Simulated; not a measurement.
Start from `CN(C)[SiH2]S` and change one atom or group to get `C[N](C)[AlH][SH]`.

PBE0-D4/def2-TZVP geometries, multiplicity 1. Each molecule was computed in one conformer, which needn't be the lowest.

| property | `CN(C)[SiH2]S` |
| --- | --- |
| HOMO–LUMO gap (PBE0/def2-TZVPP) / eV | 6.96 |
| HOMO–LUMO gap (B3LYP/def2-TZVPP) / eV | 6.47 |
| size of the dipole moment (ωB97M-V/def2-TZVPP) / D | 1.93 |
| HOMO energy (PBE0/def2-TZVPP) / eV | -6.57 |
| HOMO energy (B3LYP/def2-TZVPP) / eV | -6.36 |
| HOMO energy (PBE/def2-TZVPP) / eV | -5.31 |

(1) What does the change do to each property? (Estimate.)

Answers

(1) Computed: 
```csv
property,`C[N](C)[AlH][SH]`,shift
HOMO–LUMO gap (PBE0/def2-TZVPP) / eV,6.13,-0.83
HOMO–LUMO gap (B3LYP/def2-TZVPP) / eV,5.73,-0.74
size of the dipole moment (ωB97M-V/def2-TZVPP) / D,2.07,0.14
HOMO energy (PBE0/def2-TZVPP) / eV,-6.54,0.03
HOMO energy (B3LYP/def2-TZVPP) / eV,-6.33,0.03
HOMO energy (PBE/def2-TZVPP) / eV,-5.30,0.01
```

Dipoles are sizes alone; their direction can turn.

B3LYP here is the variant with VWN-RPA as its local correlation; programs differ in this.

Positive LUMOs are unbound, so they and the gaps depend on the basis.

Wall-clock times of runs on species here: PBE0-D4/def2-TZVP relaxation (2 runs), 31 to 32 s each. They ran on 2 to 4 threads of AMD EPYC 7R13 or Arm Neoverse V2, plus one NVIDIA H100 GPU for one of the runs. Shared hosts and GPUs; development build.
